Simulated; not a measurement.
Species: GeHCl, charge 0, singlet. This is the ground state, as usual for halogermylenes. GeHCl (SMILES [Cl][GeH]).
B3LYP-D3(BJ)/def2-TZVP minimum from the program:
```xyz
3

Ge     0.5332    -0.1443     0.5057
H      1.6326    -0.3303    -0.6493
Cl    -1.0996     0.2911    -0.9138
```
Charge 0, spin multiplicity 1.

Total energies in def2-QZVPP, 12 correlated electrons, 19 frozen orbitals. Radicals and triplets start from unrestricted determinants; spin-orbit coupling is neglected. Cores are frozen in correlated methods (noble-gas shells, and filled d and f shells in the p block). No relativity. The restricted determinant of HClGe ([Cl][GeH], singlet) is unstable towards broken spin symmetry in at least one set run.

```csv
method,program,energy (Eh),minus CCSDT(Q) (mEh)
HF,unnamed code,-2535.53252,356.29
MP2,unnamed code,-2535.84255,46.26
CCSD,unnamed code,-2535.87165,17.17
CCSD(T),unnamed code,-2535.88707,1.74
CCSDT(Q),unnamed code,-2535.88881,0.00
```

Rough core times of the program's runs on a shared machine: CCSD(T) 20 s, CCSDT(Q) 70 min.
